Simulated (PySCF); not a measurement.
**A barrier at the coupled-cluster level**

Start structure (CH8FNSi, singlet), relaxed at PBE0-D4/def2-TZVP:

```
atom    x (Å)    y (Å)    z (Å)
 Si1  -0.8751  -0.0829  -0.4190
  N2  -0.0395  -1.3172   0.5195
  H3  -1.5165  -0.6547  -1.6381
  H4  -1.9442   0.4270   0.4756
  C5   0.3545   1.2276  -0.8836
  H6   0.8338  -0.4722   1.6621
  F7   1.3369   0.0814   2.2646
  H8  -0.6426  -1.9662   1.0093
  H9   0.6537  -1.8548   0.0135
 H10   0.8312   1.6289   0.0133
 H11   1.1335   0.8227  -1.5348
 H12  -0.1363   2.0439  -1.4189
```

The step: CH₇NSi ([CH3][SiH2][NH2]) + HF → CH₅FSi ([CH3][SiH2][F]) + NH₃; bonds formed: Si1–F7, N2–H6; bonds broken: Si1–N2, H6–F7. Computed with PySCF 2.14 with density fitting (its default auxiliary sets; JK sets also for MP2 and CCSD(T)) (basis: def2-TZVPP and def2-QZVPP); correlated methods freeze the cores. Extrapolation: Hartree–Fock as exp(−7.88 √X), correlation as X^−2.97. Energies below are by CCSD(T) at an estimated basis limit (MP2 extrapolated from triple and quadruple zeta, plus CCSD(T) − MP2 in triple zeta).

Problem. What are the electronic barrier and the energy of the step, from the start structure to the end structure? (An estimate is asked for; the value comes from the calculation.)

Solution. By the calculation: Barrier 78.2 kJ/mol; step energy -57.8 kJ/mol (downhill); reverse barrier, their difference, 136.0 kJ/mol. Barrier and step energy count from the start structure, the reverse barrier from the end structure.

The saddle point: One imaginary mode of 518i cm⁻¹.
```csv
pair,start (Å),saddle (Å),end (Å)
Si1–F7,3.48,2.17,1.61
N2–H6,1.67,1.15,1.01
Si1–N2,1.76,1.87,3.38
H6–F7,0.96,1.29,2.40
```

Zero-point energy (harmonic, PBE0-D4): ZPE is 244.5 kJ/mol at the start and 241.4 kJ/mol at the saddle, so the barrier goes from 78.2 to 75.1 kJ/mol.

No T1 diagnostic of these runs exceeds 0.012.

Steps of this kind, hydrogen fluoride cutting a network bond, underlie vapour etching and the fluorination step of atomic layer etching.

Labels in which every atom is bracketed show which atoms are joined, not bond orders.

For scale, one of the runs: CCSD(T)/def2-TZVPP, 247 basis functions, launched by `OMP_NUM_THREADS=4 python run.py`. Time: 28 min of wall clock on 4 CPU threads of an Intel Xeon; the host was shared. Peak host memory: 5.3 GiB.
